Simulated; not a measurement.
CH$_{5}$BOSSi (`[SiH3]OBC=S`). The species carries charge 0 and has multiplicity 1.

Cartesian coordinates in Å:
```
Si 0.315 -0.712 -1.778
O 0.049 0.276 -0.470
B -0.123 0.012 0.841
C -0.359 1.222 1.814
S -0.586 1.019 3.399
H -0.795 -0.500 -2.736
H 0.364 -2.130 -1.343
H 1.603 -0.311 -2.391
H -0.098 -1.112 1.260
H -0.371 2.236 1.404
```

Give the diagnostics of a CCSD(T)/def2-TZVPP run (frozen core, the Gaussian-basis code of the program). (Estimate.)

The calculation gave: T1 = 0.0148, largest single amplitude 0.025, largest double 0.116, (T) share of the correlation energy 4.2 %, 10 CCSD cycles. The RHF solution is unstable towards an unrestricted one. T1 lies under the customary mark of 0.02 for closed shells.
